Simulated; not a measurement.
Cu(NCMe)H (C2H4CuN). The state is a singlet with charge 0. Geometry PBE0-D4/def2-SVP.

```csv
atom,x (Å),y (Å),z (Å)
C1,-0.2021,-0.0478,-0.0917
C2,-1.4773,-0.3482,-0.7070
Cu3,2.4767,0.5837,1.1860
N4,0.8163,0.1922,0.3981
H5,-1.3396,-1.0746,-1.5210
H6,-1.9212,0.5698,-1.1188
H7,-2.1641,-0.7735,0.0391
H8,3.8112,0.8985,1.8153
```

(1) Estimate the orbital energies around the gap (eV) with HF/STO-3G, PBE-D4/def2-SVP, revPBE-D4/def2-TZVP, r2SCAN-D4/def2-TZVP, r2SCAN0-D4/def2-TZVP.

Answers

(1) 
```csv
orbital,HF/STO-3G,PBE-D4/def2-SVP,revPBE-D4/def2-TZVP,r2SCAN-D4/def2-TZVP,r2SCAN0-D4/def2-TZVP
HOMO−13,-33.92,-23.63,-23.99,-25.28,-27.90
HOMO−12,-28.09,-19.96,-20.24,-21.28,-23.54
HOMO−11,-19.90,-13.59,-13.80,-14.45,-16.20
HOMO−10,-17.52,-12.14,-12.24,-12.75,-14.36
HOMO−9,-17.21,-12.14,-12.24,-12.75,-14.36
HOMO−8,-17.17,-11.76,-11.90,-12.42,-14.15
HOMO−7,-16.08,-9.42,-9.49,-9.87,-11.32
HOMO−6,-14.58,-9.42,-9.49,-9.87,-11.32
HOMO−5,-13.90,-6.03,-6.27,-6.50,-7.73
HOMO−4,-13.32,-5.06,-5.38,-5.50,-7.24
HOMO−3,-12.76,-5.06,-5.38,-5.50,-7.24
HOMO−2,-11.94,-4.71,-5.15,-5.29,-7.21
HOMO−1,-10.04,-4.71,-5.15,-5.29,-7.21
HOMO,-2.77,-4.44,-4.64,-4.75,-5.77
LUMO,3.67,-1.39,-1.51,-1.37,-0.48
LUMO+1,6.66,-1.39,-1.51,-1.37,-0.48
LUMO+2,7.41,-0.05,-0.59,0.14,0.59
LUMO+3,8.15,1.13,0.86,1.49,2.06
LUMO+4,13.86,2.00,1.56,2.42,3.01
LUMO+5,14.80,2.00,1.56,2.42,3.01
```

Cost: 5 timed runs behind this (inputs of 8 atoms) took 1.9 to 9 s of wall time each (median 3.8 s), on 2 threads of Arm Neoverse N1. Among them: PBE-D4/def2-SVP single point, 2.1 s; revPBE-D4/def2-TZVP single point, 3.8 s; r2SCAN-D4/def2-TZVP single point, 8 s; r2SCAN0-D4/def2-TZVP single point, 9 s. The times give a sense of scale, and aren't a controlled comparison. The hosts were shared, so the times are rough. The program was a development build.
